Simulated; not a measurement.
Tb2+, 63 electrons, occupied as [Xe] 4f9 (the NIST ground configuration). Method: scalar-relativistic Kohn-Sham, BLYP, spin-unpolarised, spherical densities, point nucleus; computed with a radial shooting solver on a logarithmic mesh with Libxc functionals.

Normalised radial functions P(r) = r R(r), r in bohr:

r	5s
0.002366	0.0856
0.003105	0.1028
0.004108	0.1218
0.005436	0.1401
0.007192	0.1548
0.009517	0.1608
0.01259	0.1513
0.01666	0.1179
0.02204	0.0539
0.02917	-0.0408
0.03828	-0.1481
0.05065	-0.2368
0.06702	-0.2454
0.08868	-0.1227
0.1173	0.1158
0.1552	0.3356
0.2054	0.3253
0.2718	-0.0081
0.3596	-0.4347
0.472	-0.5171
0.6245	-0.0631
0.8264	0.6168
1.093	1.0081
1.447	0.9131
1.914	0.5446
2.533	0.2159
3.351	0.0538
4.434	0.0074

5s: eigenvalue -61.281 eV, 4 radial nodes at r = 0.0261, 0.103, 0.270, 0.641 bohr, <r> = 1.32 bohr, 90 % of the charge inside 1.91 bohr.

Cost: the run behind this took 0.13 s of wall time on one thread (processor not recorded).
